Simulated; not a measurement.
Values are calculated unless marked as measured or tabulated.
All-electron atom: Sc2+ in [Ar] 3d1 (the NIST ground configuration). Level of theory: non-relativistic Kohn-Sham, r2SCAN, spin-polarised, spherical densities, point nucleus; open shells are filled with parallel spins first; meta-GGA in the generalised Kohn-Sham scheme (a radial shooting solver on a logarithmic mesh with Libxc functionals).

Normalised radial functions P(r) = r R(r), r in bohr:

```
   r/bohr * 3s down, o 3p up, + 3d down (the largest magnitude, 1.05, reaches the edge; | marks zero, & curves that meet)
 0.009287                             &   *
   0.0119                             &    *
  0.01525                             +o    *
  0.01954                             +o    *
  0.02504                             +o     *
  0.03209                             + o     *
  0.04113                             +  o    *
   0.0527                             +   o  *
    0.067                             +    *o
  0.08585                             + *     o
     0.11                           * |+        o
    0.141                      *      | +         o
   0.1807                 *           |  +         o
   0.2315               *             |   +       o
   0.2967                 *           |     + o
   0.3802                        *    |o       +
   0.4872                     o       |     *      +
   0.6243            o                |               + *
      0.8     o                       |                  +      *
    1.025    o                        |                   +      *
    1.303       o                     |                   + *
     1.67              o              |            *   +
     2.14                     o       |     *      +
    2.743                         o   | *      +
    3.514                            o*    +
    4.504                             & +
    5.771                             &+
```

3s down: eigenvalue -70.961 eV, 2 radial nodes at r = 0.0972, 0.427 bohr, <r> = 1.08 bohr, 90 % of the charge inside 1.62 bohr. 3p up: eigenvalue -50.311 eV, 1 radial node at r = 0.394 bohr, <r> = 1.17 bohr, 90 % of the charge inside 1.79 bohr. 3d down (empty): eigenvalue -16.555 eV, 0 radial nodes, <r> = 1.52 bohr, 90 % of the charge inside 2.57 bohr.

Time and hardware: the run behind this took 0.15 s of wall time on one thread of Arm Neoverse N1. The host was shared with other jobs, which can slow a run.
